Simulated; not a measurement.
Exchange energies: the exact (Fock) value of the Kohn-Sham orbitals and density-functional approximations, in hartree. Species: S4+ [Ne] 3s2; Ag [Kr] 4d10 5s1; Ne [Ne]; Pa89+ [He]. Calculated with a radial shooting solver on a logarithmic mesh with Libxc functionals: non-relativistic Kohn-Sham, LDA (Slater exchange, Perdew-Wang correlation), spin-polarised, spherical densities, point nucleus. Every spin shell is full or empty, so the densities are truly spherical. Functionals are evaluated on that one density, not self-consistently.

functional,S4+,Ag,Ne,Pa89+
exact,-23.4550,-143.783,-12.0082,-56.6182
LDA,-21.540,-136.72,-10.967,-48.567
B88,-23.468,-143.90,-12.064,-56.130
PBE,-23.341,-143.25,-11.994,-55.440
revPBE,-23.445,-143.46,-12.062,-56.269
PW86,-23.600,-143.63,-12.148,-56.423
AM05,-21.791,-137.22,-11.128,-50.383
SOGGA,-22.617,-140.52,-11.586,-52.910
B86b,-23.491,-143.87,-12.078,-55.977
EV93,-23.796,-143.48,-12.301,-58.718
MS2,-23.491,-143.03,-12.086,-56.623
Tao-Mo,-23.438,-142.72,-12.076,-56.625
MVS,-23.382,-143.92,-12.033,-56.623

Cost: 4 timed runs behind this took 0.06 to 0.22 s of wall time each, on one thread (processor not recorded).
